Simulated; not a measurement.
Polarisabilities and homonuclear dispersion coefficients (atomic units). Code: a radial shooting solver on a logarithmic mesh with Libxc functionals. Model: scalar-relativistic Kohn-Sham, exchange-only LDA, spin-polarised, spherical densities, finite nucleus; open shells are filled with parallel spins first (spin-orbit coupling, left out, can overturn this in heavy ions); Fermi nuclear charge, rms radius of each element as measured or else 0.836 A^(1/3) + 0.57 fm. Response by self-consistent Sternheimer equations with the Hartree and adiabatic exchange-only LDA kernel, the relativistic mass of each level held fixed and spin-orbit coupling left out. For heavy and open-shell atoms this level of theory can miss by tens of per cent. "Uncoupled" leaves out the induced potential. Quadrupole and octupole values are given only where no p, d or f shell is open.

| species | configuration | alpha1 (bohr^3) | alpha1, uncoupled | alpha2 (bohr^5) | alpha3 (bohr^7) | C6 | C8 | recommended alpha1 |
|---|---|---|---|---|---|---|---|---|
| Bh | [Rn] 5f14 6d5 7s2 | 56.91 | 120.7 | - | - | 735.6 | - | 38 +/- 4 |
| Eu3+ | [Xe] 4f6 | 6.173 | 11.60 | - | - | 35.14 | - | - |
| Eu+ | [Xe] 4f7 6s1 | 76.89 | 119.1 | - | - | 676.5 | - | - |
| Sb3+ | [Kr] 4d10 5s2 | 10.14 | 19.25 | 29.31 | 167.4 | 48.67 | 842.5 | - |
| Kr | [Kr] | 19.28 | 29.84 | 126.3 | 1857 | 152.3 | 5182 | 16.78 +/- 0.02 |
| Hg+ | [Xe] 4f14 5d10 6s1 | 19.28 | 34.93 | 104.2 | 1049 | 146.9 | 3824 | - |
| Lr3+ | [Rn] 5f14 | 6.071 | 13.49 | 11.93 | 92.65 | 41.65 | 458.3 | - |
| Ca+ | [Ar] 4s1 | 72.10 | 91.77 | 1253 | 10750 | 506.5 | 35050 | - |

Recommended values: Schwerdtfeger and Nagle, table of static dipole polarisabilities (2023 update), measured or computed.

Time and hardware: 8 timed runs behind this took 0.64 to 6.4 s of wall time each (median 1.7 s), on one thread (processor not recorded).
